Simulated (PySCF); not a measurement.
A GIAO shielding run with PySCF 2.14 (density fitting, non-relativistic, gas phase) on SMILES C(CC=C)N(C)[SiH2]S, C$_{5}$H$_{13}$NSSi:

```
$ OMP_NUM_THREADS=1 python probes_run.py task.json out

{"job": {"kind": "nmr", "xc": "PBE0", "basis": "pcSseg-1"}, "charge": 0, "multiplicity": 1}
C     -2.987295     0.206248     0.288827
C     -1.976110    -0.644006     0.318744
C     -0.990417    -0.802084    -0.798153
C      0.028517     0.352729    -0.878660
N      0.954064     0.431838     0.227714
C      0.431454     1.079261     1.406296
Si     2.291228    -0.628691     0.385977
S      3.122293    -0.966929    -1.567604
H     -3.170998     0.835981    -0.566849
H     -3.672516     0.312040     1.112564
H     -1.823315    -1.269492     1.189213
H     -1.522452    -0.824219    -1.752010
H     -0.439448    -1.737588    -0.689922
H      0.611915     0.217263    -1.792945
H     -0.509208     1.303594    -0.948273
H     -0.339773     0.481761     1.899968
H     -0.006739     2.041765     1.133220
H      1.239816     1.248686     2.113690
H      2.055112    -1.991136     0.863404
H      3.282081     0.072197     1.193896
H      3.412869     0.297725    -1.830161
```

Hardware: 1 thread of an Intel Xeon, shared host. The job also computes population analyses, field gradients.

(1) How large is the calculation?

(2) How long does it take, and how much memory does it need?

Answers

(1) 80 electrons, 215 basis functions and 1155 auxiliary functions.

(2) 110 s of wall time, with 13 SCF cycles and 5 response iterations; peak memory 1 GiB. Times on a shared host scatter by some tens of per cent.
